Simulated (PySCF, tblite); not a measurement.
Isomers of CH10O2PSi3 (doublet state), one GFN2-xTB conformer each. Single-point energies are computed at B3LYP/pcH-1 (PySCF, gas phase, no added dispersion term), electronic only. GFN2-xTB treats the open shell by occupation alone, and not every SCF solution was tested for stability.

Task: Rank them by B3LYP/pcH-1 energy, lowest first (kcal/mol).
A. `[SiH3:1][O:2][SiH2:3][CH:4][O:5][SiH2:6][PH2:7]` (doublet state) with Si1–O2–Si3–C4 -10°, O2–Si3–C4–O5 -9°, Si3–C4–O5–Si6 -176°, C4–O5–Si6–P7 176°, O5–Si6–P7–H -177° and -84°
B. `[OH:1][CH:2][O:3][SiH2:4][P:5]([SiH3:6])[SiH3:7]` (doublet state) with H–O1–C2–O3 17°, O1–C2–O3–Si4 155°, C2–O3–Si4–P5 -178°, O3–Si4–P5–Si6 -66°
C. `[SiH3:1][O:2][SiH2:3][CH2:4][O:5][SiH:6][PH2:7]` (doublet state) with O2–Si3–C4–O5 -75°, Si3–C4–O5–Si6 39°, C4–O5–Si6–P7 178°, O5–Si6–P7–H 90° and -177°
D. `[SiH3:1][O:2][SiH2:3][CH2:4][O:5][SiH2:6][PH:7]` (doublet state) with Si1–O2–Si3–C4 -11°, O2–Si3–C4–O5 35°, Si3–C4–O5–Si6 82°, C4–O5–Si6–P7 -178°, O5–Si6–P7–H -176°

Result: D (0.0), C (7.9), A (10.5), B (48.1).

As drawn, the lowest has an Si–C bond, which the highest lacks; the highest has an O–H bond, which the lowest lacks. Neighbours under 5.0 kcal/mol apart ([SiH3]O[SiH2]CO[SiH]P and [SiH3]O[SiH2][CH]O[SiH2]P) can change places with a better method, another conformer or zero-point energy. GFN2-xTB itself gives, in the same order: 0.0, 8.8, 15.8, 75.8. Both levels put the same isomer lowest; measured from each level's own lowest isomer, the values differ by up to 27.7 kcal/mol (O[CH]O[SiH2]P([SiH3])[SiH3]: 75.8 against 48.1).

Task: What happens when harmonic zero-point energies from GFN2-xTB frequencies are added?

Result: 
```tsv
SMILES	ZPE (kcal/mol)	electronic (kcal/mol)	with ZPE (kcal/mol)
[SiH3]O[SiH2]CO[SiH2][PH]	63.2	0.0	0.0
[SiH3]O[SiH2]CO[SiH]P	63.7	7.9	8.4
[SiH3]O[SiH2][CH]O[SiH2]P	60.9	10.5	8.2
O[CH]O[SiH2]P([SiH3])[SiH3]	61.9	48.1	46.9
```

The zero-point energies span 2.8 kcal/mol. The lowest isomer stays, but the order above it changes.

Task: As an exercise, what shares would exp(−E/RT) give at 1000 K from these electronic energies alone (no entropy, no degeneracies)?

Result: RT = 1.987 kcal/mol: [SiH3]O[SiH2]CO[SiH2][PH] 97.7 %, [SiH3]O[SiH2]CO[SiH]P 1.8 %, [SiH3]O[SiH2][CH]O[SiH2]P 0.5 %, O[CH]O[SiH2]P([SiH3])[SiH3] under 0.1 %.

Wall times with 17 atoms in the input: PySCF (4 runs), 2 to 2.7 min each. They ran on one thread of various Arm Neoverse and Intel Xeon processors. The hosts were shared, so the times are rough.
